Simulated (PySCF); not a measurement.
**Electron correlation in As²⁺ (arsenic, charge +2)**

[Ar] 3d10 4s2 4p1, 2P determinant. Computed with PySCF 2.14 in aug-cc-pVDZ-PP with ECP10MDF (5s4p3d, 32 functions), with a scalar-relativistic core potential. Frozen: 3s2 3p6 3d10; 3 electrons correlated.

| level | correlation energy (mhartree) |
| --- | --- |
| CCSD | -48.46 |
| (T) | -0.41 |
| CCSD(T) | -48.87 |
| CCSDT | -49.03 |
| FCI | -49.03 |

Diagnostics: T1 = 0.0080, D1 = 0.0193, largest double amplitude 0.097, weight of the Hartree-Fock determinant in FCI 0.9584 (5819 determinants).

Cost of the coupled-cluster step: about 0.3 core-seconds, for 3 correlated electrons.
